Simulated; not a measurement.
Relaxation of trans-[Mn(NH3)2(ox)2]- (C₄H₆MnN₂O₈⁻) with UKS PBE-D4/def2-SVP.

```sh
$ dft run in.yaml --threads 2 --pin off --events-out ev --progress --plain --max-ram 32768MiB --backend cuda --devices 0, --max-vram 18GiB
```

```yaml
crystal:
  periodic: [false, false, false]
  atoms:
    - {symbol: C, position_ang: [2.455930, 1.326010, 0.028990]}
    - {symbol: C, position_ang: [1.332080, 2.451050, 0.033250]}
    - {symbol: C, position_ang: [-2.445570, -1.328100, -0.007660]}
    - {symbol: C, position_ang: [-1.320940, -2.451900, -0.027590]}
    - {symbol: Mn, position_ang: [0.004680, 0.000310, -0.008530]}
    - {symbol: N, position_ang: [0.002640, -0.009030, 2.549460]}
    - {symbol: N, position_ang: [-0.016860, 0.011660, -2.566860]}
    - {symbol: O, position_ang: [1.924960, 0.159680, 0.005870]}
    - {symbol: O, position_ang: [3.641380, 1.594200, 0.046800]}
    - {symbol: O, position_ang: [1.602070, 3.636350, 0.049190]}
    - {symbol: O, position_ang: [0.164910, 1.921970, 0.018310]}
    - {symbol: O, position_ang: [-1.916290, -0.160790, -0.010690]}
    - {symbol: O, position_ang: [-3.630820, -1.598020, 0.007570]}
    - {symbol: O, position_ang: [-1.589840, -3.637450, -0.037470]}
    - {symbol: O, position_ang: [-0.154100, -1.921690, -0.032900]}
    - {symbol: H, position_ang: [-0.705890, -0.636090, 2.907960]}
    - {symbol: H, position_ang: [-0.183080, 0.933480, 2.868130]}
    - {symbol: H, position_ang: [0.915760, -0.307130, 2.868390]}
    - {symbol: H, position_ang: [0.241360, -0.912910, -2.886840]}
    - {symbol: H, position_ang: [0.633170, 0.695060, -2.932390]}
    - {symbol: H, position_ang: [-0.955530, 0.233330, -2.872990]}
basis:
  gaussian: {orbitals: def2-SVP}
total_charge: -1
magnetization: {spin_polarized: true, initial_magnetization: 4}
hamiltonian: {xc: pbe, dispersion: d4}
scf: {lower_state_search: "off"}
output: {orbitals: {seedname: orbitals}}
relax: {f_tol: 0.03, max_steps: 70}
```

Hardware: 2 threads of AMD EPYC 7R13 on a shared host and a share (18 GiB) of an NVIDIA H100 80GB HBM3. Wall time 32 s, peak host memory 0.92 GiB.

Positions (Å) and forces (eV/Å) at steps 1, 2, 3, 4, 5, 6 of 6:

```xyz
21
step=1 energy=-54878.3163 eV
C     2.456    1.326    0.029   -0.299    1.756    0.019
C     1.332    2.451    0.033    1.760   -0.283    0.003
C    -2.446   -1.328   -0.008    0.290   -1.753   -0.005
C    -1.321   -2.452   -0.028   -1.748    0.288    0.020
Mn    0.005    0.000   -0.009   -0.008   -0.002    0.006
N     0.003   -0.009    2.549   -0.020   -0.030   -1.206
N    -0.017    0.012   -2.567    0.041    0.023    1.222
O     1.925    0.160    0.006   -0.471   -2.104   -0.029
O     3.641    1.594    0.047    0.790    0.038    0.009
O     1.602    3.636    0.049    0.038    0.780    0.012
O     0.165    1.922    0.018   -2.105   -0.478   -0.014
O    -1.916   -0.161   -0.011    0.466    2.099   -0.005
O    -3.631   -1.598    0.008   -0.786   -0.038    0.005
O    -1.590   -3.637   -0.037   -0.040   -0.783   -0.007
O    -0.154   -1.922   -0.033    2.100    0.484   -0.020
H    -0.706   -0.636    2.908   -0.391   -0.344    0.239
H    -0.183    0.933    2.868   -0.083    0.516    0.211
H     0.916   -0.307    2.868    0.500   -0.142    0.215
H     0.241   -0.913   -2.887    0.124   -0.513   -0.219
H     0.633    0.695   -2.932    0.361    0.381   -0.249
H    -0.956    0.233   -2.873   -0.519    0.105   -0.208
21
step=2 energy=-54878.6408 eV
C     2.447    1.318    0.029   -0.067    0.897    0.009
C     1.323    2.444    0.033    0.908   -0.055    0.008
C    -2.440   -1.320   -0.010    0.056   -0.904   -0.007
C    -1.314   -2.443   -0.030   -0.894    0.057    0.015
Mn    0.003    0.001   -0.008    0.011   -0.006    0.007
N     0.004   -0.012    2.360   -0.028   -0.037   -0.386
N    -0.011    0.012   -2.375    0.040    0.033    0.394
O     1.923    0.125    0.008    0.003   -0.814   -0.004
O     3.639    1.590    0.047    0.090   -0.069   -0.003
O     1.597    3.636    0.050   -0.071    0.085   -0.003
O     0.129    1.922    0.021   -0.822   -0.004    0.003
O    -1.918   -0.126   -0.013   -0.004    0.820   -0.008
O    -3.631   -1.594    0.002   -0.087    0.071    0.000
O    -1.587   -3.636   -0.040    0.068   -0.087   -0.001
O    -0.121   -1.920   -0.035    0.811    0.006   -0.018
H    -0.706   -0.639    2.745   -0.105   -0.087    0.101
H    -0.181    0.939    2.684   -0.023    0.161    0.095
H     0.924   -0.306    2.695    0.154   -0.035    0.087
H     0.244   -0.920   -2.707    0.031   -0.159   -0.092
H     0.638    0.696   -2.768    0.092    0.100   -0.102
H    -0.959    0.232   -2.688   -0.163    0.028   -0.094
21
step=3 energy=-54878.6854 eV
C     2.445    1.320    0.031   -0.135    0.234    0.007
C     1.325    2.442    0.037    0.230   -0.135   -0.009
C    -2.439   -1.323   -0.018    0.137   -0.227    0.010
C    -1.318   -2.443   -0.034   -0.233    0.133   -0.011
Mn    0.003    0.000   -0.006   -0.006    0.001    0.005
N     0.002   -0.012    2.322   -0.017   -0.023   -0.005
N    -0.010    0.014   -2.332    0.019    0.016    0.006
O     1.929    0.108    0.014    0.119   -0.089    0.009
O     3.637    1.593    0.046   -0.006   -0.046   -0.006
O     1.600    3.633    0.051   -0.045   -0.005    0.000
O     0.112    1.927    0.027   -0.084    0.118    0.014
O    -1.924   -0.110   -0.019   -0.122    0.083   -0.012
O    -3.631   -1.597   -0.008    0.004    0.045   -0.004
O    -1.591   -3.635   -0.045    0.046    0.006    0.007
O    -0.105   -1.927   -0.040    0.088   -0.114   -0.006
H    -0.700   -0.636    2.737    0.021    0.018    0.008
H    -0.179    0.944    2.651    0.006   -0.004    0.017
H     0.931   -0.299    2.654   -0.003    0.008    0.020
H     0.240   -0.924   -2.666   -0.007    0.003   -0.021
H     0.636    0.693   -2.752   -0.015   -0.016   -0.012
H    -0.962    0.229   -2.651    0.004   -0.006   -0.017
21
step=4 energy=-54878.6897 eV
C     2.443    1.325    0.034   -0.084    0.038   -0.015
C     1.328    2.442    0.038    0.041   -0.082    0.021
C    -2.440   -1.326   -0.021    0.080   -0.041   -0.037
C    -1.323   -2.441   -0.039   -0.039    0.081    0.040
Mn    0.001    0.001   -0.005    0.001   -0.003    0.002
N     0.007   -0.012    2.329   -0.009   -0.006    0.005
N    -0.009    0.011   -2.337    0.006    0.007   -0.004
O     1.932    0.107    0.021    0.067    0.034    0.007
O     3.635    1.597    0.046   -0.003   -0.021    0.001
O     1.602    3.633    0.052   -0.022   -0.004   -0.009
O     0.109    1.932    0.034    0.029    0.061   -0.002
O    -1.931   -0.108   -0.025   -0.060   -0.028    0.008
O    -3.632   -1.600   -0.014    0.005    0.022    0.010
O    -1.596   -3.633   -0.047    0.022    0.003   -0.011
O    -0.106   -1.930   -0.043   -0.033   -0.062   -0.013
H    -0.690   -0.637    2.752    0.010    0.008    0.003
H    -0.178    0.944    2.658    0.004   -0.009    0.003
H     0.937   -0.292    2.664   -0.010    0.006   -0.002
H     0.237   -0.928   -2.674   -0.005    0.010    0.000
H     0.635    0.687   -2.765   -0.009   -0.009   -0.002
H    -0.961    0.227   -2.657    0.009   -0.004   -0.003
21
step=5 energy=-54878.6899 eV
C     2.441    1.327    0.032   -0.001   -0.036    0.044
C     1.330    2.440    0.042   -0.040   -0.002   -0.055
C    -2.439   -1.328   -0.028    0.004    0.041    0.107
C    -1.326   -2.440   -0.035    0.034    0.002   -0.110
Mn    0.001    0.000   -0.003   -0.007    0.003    0.000
N     0.004   -0.013    2.331    0.003   -0.001    0.007
N    -0.007    0.014   -2.338   -0.001   -0.001   -0.006
O     1.934    0.108    0.024    0.004    0.021   -0.005
O     3.634    1.599    0.042    0.011    0.000   -0.015
O     1.604    3.632    0.048    0.000    0.011    0.017
O     0.110    1.934    0.037    0.026    0.004    0.021
O    -1.933   -0.109   -0.024   -0.004   -0.026   -0.033
O    -3.631   -1.602   -0.016   -0.012    0.000   -0.033
O    -1.599   -3.632   -0.048    0.001   -0.010    0.035
O    -0.107   -1.933   -0.047   -0.021   -0.003    0.028
H    -0.686   -0.639    2.765    0.003    0.001   -0.005
H    -0.180    0.942    2.662    0.001   -0.002   -0.004
H     0.938   -0.288    2.659   -0.002    0.002    0.000
H     0.236   -0.927   -2.670   -0.001    0.001    0.001
H     0.636    0.685   -2.773   -0.001   -0.001    0.004
H    -0.960    0.228   -2.659    0.002   -0.001    0.002
21
step=6 energy=-54878.6905 eV
C     2.441    1.327    0.034    0.008   -0.014   -0.007
C     1.330    2.440    0.039   -0.016    0.007    0.004
C    -2.439   -1.328   -0.024   -0.007    0.017   -0.018
C    -1.326   -2.440   -0.039    0.014   -0.009    0.017
Mn    0.001    0.001   -0.003   -0.005    0.002    0.000
N     0.004   -0.014    2.332    0.000    0.000    0.003
N    -0.008    0.014   -2.337    0.001    0.000   -0.002
O     1.934    0.109    0.025   -0.003    0.001    0.006
O     3.634    1.599    0.041    0.006    0.001    0.000
O     1.603    3.632    0.048    0.001    0.006   -0.002
O     0.110    1.934    0.038    0.004   -0.003    0.002
O    -1.933   -0.109   -0.028    0.003   -0.005    0.003
O    -3.632   -1.601   -0.018   -0.006   -0.001    0.005
O    -1.599   -3.632   -0.046   -0.001   -0.004   -0.004
O    -0.108   -1.933   -0.045   -0.002    0.004   -0.007
H    -0.684   -0.641    2.764    0.001   -0.002   -0.002
H    -0.182    0.942    2.661    0.001    0.001   -0.001
H     0.939   -0.287    2.659    0.001    0.000    0.000
H     0.236   -0.927   -2.669    0.000   -0.001   -0.001
H     0.637    0.685   -2.772    0.001    0.000    0.001
H    -0.959    0.229   -2.659   -0.001    0.000    0.002
```
